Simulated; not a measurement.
Results of a calculation; reference values are marked as such.
All-electron atom: Pa2+ in [Rn] 5f2 6d1.

Level of theory: scalar-relativistic Kohn-Sham, SCAN, spin-polarised, spherical densities, finite nucleus; open shells are filled with parallel spins first (spin-orbit coupling, left out, can overturn this in heavy ions); meta-GGA in the generalised Kohn-Sham scheme; Fermi nuclear charge, rms radius 5.6995 fm (a radial shooting solver on a logarithmic mesh with Libxc functionals).

Energy parts (hartree):
| part | energy |
|---|---|
| total | -27194.0725 |
| kinetic | 31802.3191 |
| electron-nucleus | -68635.9381 |
| Hartree | 10103.3983 |
| exchange-correlation | -463.8519 |

Orbitals (lengths in bohr, moments of r in powers of bohr; r(max) is where P^2 peaks; r(90%) holds 90 % of the orbital's charge):
1s up: occ. 1; eigenvalue (hartree) -4153.597; r(max) 0.008288; <r> 0.01388; r(90%) 0.0257
1s down: occ. 1; eigenvalue (hartree) -4153.598; r(max) 0.008288; <r> 0.01388; r(90%) 0.0257
2s up: occ. 1; eigenvalue (hartree) -775.1022; r(max) 0.04909; <r> 0.05824; r(90%) 0.0909
2s down: occ. 1; eigenvalue (hartree) -775.1016; r(max) 0.04909; <r> 0.05824; r(90%) 0.0909
2p up: occ. 3; eigenvalue (hartree) -646.6264; r(max) 0.04184; <r> 0.05412; r(90%) 0.0885
2p down: occ. 3; eigenvalue (hartree) -646.6258; r(max) 0.04184; <r> 0.05412; r(90%) 0.0885
3s up: occ. 1; eigenvalue (hartree) -195.8812; r(max) 0.1388; <r> 0.1502; r(90%) 0.221
3s down: occ. 1; eigenvalue (hartree) -195.8758; r(max) 0.1388; <r> 0.1502; r(90%) 0.221
3p up: occ. 3; eigenvalue (hartree) -159.9547; r(max) 0.1413; <r> 0.1542; r(90%) 0.231
3p down: occ. 3; eigenvalue (hartree) -159.9485; r(max) 0.1413; <r> 0.1542; r(90%) 0.231
3d up: occ. 5; eigenvalue (hartree) -128.0853; r(max) 0.1157; <r> 0.1403; r(90%) 0.217
3d down: occ. 5; eigenvalue (hartree) -128.0798; r(max) 0.1157; <r> 0.1403; r(90%) 0.217
4s up: occ. 1; eigenvalue (hartree) -50.18920; r(max) 0.3096; <r> 0.3258; r(90%) 0.466
4s down: occ. 1; eigenvalue (hartree) -50.18404; r(max) 0.3096; <r> 0.3258; r(90%) 0.466
4p up: occ. 3; eigenvalue (hartree) -38.40075; r(max) 0.3301; <r> 0.3502; r(90%) 0.506
4p down: occ. 3; eigenvalue (hartree) -38.39590; r(max) 0.3301; <r> 0.3502; r(90%) 0.506
4d up: occ. 5; eigenvalue (hartree) -26.27498; r(max) 0.3335; <r> 0.3641; r(90%) 0.539
4d down: occ. 5; eigenvalue (hartree) -26.26909; r(max) 0.3335; <r> 0.3641; r(90%) 0.539
4f up: occ. 7; eigenvalue (hartree) -13.40437; r(max) 0.2912; <r> 0.3624; r(90%) 0.562
4f down: occ. 7; eigenvalue (hartree) -13.39552; r(max) 0.2912; <r> 0.3623; r(90%) 0.562
5s up: occ. 1; eigenvalue (hartree) -11.43936; r(max) 0.6469; <r> 0.6835; r(90%) 0.964
5s down: occ. 1; eigenvalue (hartree) -11.42348; r(max) 0.6469; <r> 0.6832; r(90%) 0.963
5p up: occ. 3; eigenvalue (hartree) -7.83693; r(max) 0.7185; <r> 0.7685; r(90%) 1.09
5p down: occ. 3; eigenvalue (hartree) -7.81313; r(max) 0.7177; <r> 0.7676; r(90%) 1.09
5d up: occ. 5; eigenvalue (hartree) -3.95992; r(max) 0.8137; <r> 0.9075; r(90%) 1.32
5d down: occ. 5; eigenvalue (hartree) -3.91941; r(max) 0.8121; <r> 0.9060; r(90%) 1.32
5f up: occ. 2; eigenvalue (hartree) -0.57164; r(max) 1.115; <r> 1.538; r(90%) 2.51
6s up: occ. 1; eigenvalue (hartree) -2.18133; r(max) 1.379; <r> 1.507; r(90%) 2.14
6s down: occ. 1; eigenvalue (hartree) -2.15769; r(max) 1.387; <r> 1.521; r(90%) 2.17
6p up: occ. 3; eigenvalue (hartree) -1.31635; r(max) 1.656; <r> 1.855; r(90%) 2.68
6p down: occ. 3; eigenvalue (hartree) -1.29001; r(max) 1.645; <r> 1.843; r(90%) 2.65
6d up: occ. 1; eigenvalue (hartree) -0.53074; r(max) 2.351; <r> 2.760; r(90%) 4.09

The highest occupied level is 6d up at -14.442 eV. The spin density at the nucleus is 23.23 e/bohr^3 (1s 0.09, 2s -0.74, 3s -4.09, 4s 3.60, 5s -8.08, 6s 32.45). For comparison, the ionisation energy in NIST's Atomic Spectra Database is 18.6 eV (semi-empirical). In exact Kohn-Sham theory the highest level is minus the ionisation energy, but local and semilocal functionals leave it too shallow, through self-interaction and a potential that decays too fast; potentials with the right tail come closer. The electron density at the nucleus is 6.295e+06 e/bohr^3 (large components only). Summed over all electrons, <r^2> = 62.24 bohr^2, which gives a Langevin (diamagnetic) susceptibility term of -49.3 x 10^-6 cm^3/mol. Spin moment in Bohr magnetons: 3.

Empty levels of this run are not shown, since the potential may be unsettled where no density lies.

Cost: the calculation behind this needed 0.4 s of wall time on one thread (processor not recorded).
